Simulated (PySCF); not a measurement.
Al(F)2(Me)(SH2) (CH5AlF2S), SMILES S.[CH3][Al]([F])[F] (of its parts, which are bonded in the computed structure), neutral, multiplicity 1.

Geometry: B3LYP-D3(BJ)/def2-SVP. The structure was generated by enumeration; whether it is a known compound was not checked.

All values below come from B3LYP-D3(BJ)/def2-SVP (PySCF 2.14.0).

Frequencies are harmonic and unscaled.

| mode | ν (cm⁻¹) | IR (km/mol) | Raman (Å⁴/amu) | depolarisation | moving atoms (share of kinetic energy) |
|---|---|---|---|---|---|
| 1 | 91 | 3.2 | 0.1 | 0.75 | H 60 %, F 28 % |
| 2 | 97 | 1.4 | 0.1 | 0.75 | H 68 %, F 29 % |
| 3 | 99 | 4.3 | 0.5 | 0.61 | C 33 %, S 21 %, H 21 %, F 20 % |
| 4 | 123 | 13.4 | 0.3 | 0.75 | H 72 %, F 15 %, S 10 % |
| 5 | 182 | 2.0 | 1.4 | 0.24 | S 60 %, F 25 %, H 9 % |
| 6 | 183 | 7.4 | 1.1 | 0.75 | F 39 %, H 27 %, C 20 %, Al 14 % |
| 7 | 243 | 55.7 | 0.9 | 0.54 | F 63 %, Al 16 %, H 9 %, C 9 % |
| 8 | 269 | 125.5 | 0.5 | 0.48 | Al 61 %, F 23 %, H 10 % |
| 9 | 413 | 15.1 | 5.5 | 0.74 | H 82 % |
| 10 | 431 | 2.1 | 7.0 | 0.75 | H 92 % |
| 11 | 592 | 16.6 | 12.8 | 0.06 | C 42 %, F 37 %, H 14 % |
| 12 | 667 | 121.6 | 0.4 | 0.60 | H 73 %, C 20 % |
| 13 | 681 | 15.8 | 0.8 | 0.75 | H 72 %, C 20 % |
| 14 | 817 | 118.6 | 0.5 | 0.74 | Al 47 %, F 41 % |
| 15 | 900 | 136.2 | 0.2 | 0.75 | Al 52 %, F 44 % |
| 16 | 1188 | 0.2 | 18.5 | 0.74 | H 97 % |
| 17 | 1225 | 27.6 | 1.6 | 0.07 | H 78 %, C 21 % |
| 18 | 1432 | 0.3 | 9.4 | 0.73 | H 95 % |
| 19 | 1433 | 2.3 | 13.2 | 0.75 | H 95 % |
| 20 | 2666 | 11.5 | 115.8 | 0.11 | H 97 % |
| 21 | 2685 | 11.6 | 74.7 | 0.75 | H 97 % |
| 22 | 3020 | 3.6 | 132.5 | 0.01 | H 97 % |
| 23 | 3106 | 8.3 | 110.9 | 0.74 | H 91 %, C 9 % |
| 24 | 3112 | 9.8 | 76.3 | 0.75 | H 91 %, C 9 % |
